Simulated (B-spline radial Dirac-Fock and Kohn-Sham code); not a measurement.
**What relativity does to the binding energies of Fr¹²⁺**

System: francium as Fr¹²⁺ in the configuration [Xe] 4f14 5d7.

Both columns are ΔSCF binding energies of the configuration average from a radial atomic solver: non-relativistic Hartree-Fock with a point nucleus, and Dirac-Fock with a finite nucleus and the Coulomb interaction alone, averaged over the two j levels with weights 2j+1.

```
shell  Hartree-Fock (eV)  Dirac-Fock (eV)  shift (eV)  shift (%)
   1s            90163.7         101944.9   +11781.15     +13.07
   2s            15718.4          18934.9    +3216.44     +20.46
   2p            15156.5          16256.1    +1099.66      +7.26
   3s             4062.6           4882.4     +819.84     +20.18
   3p             3791.9           4105.4     +313.50      +8.27
   4s             1151.0           1368.5     +217.45     +18.89
   4p             1027.9           1107.2      +79.30      +7.71
   4f              487.6            461.4      -26.26      -5.38
   5s              383.3            434.8      +51.45     +13.42
   5p              334.1            350.8      +16.76      +5.02
   5d              251.2            248.4       -2.85      -1.13
```

Relativity binds 1s, 2s, 2p, 3s, 3p, 4s, 4p, 5s, 5p more strongly, among those listed most of all 2s in relative terms, and 4f, 5d more weakly, because the contracted s and p shells screen the nucleus better.

Values without a named source are computed, but for edge energies of neutral atoms, which are taken from tables.
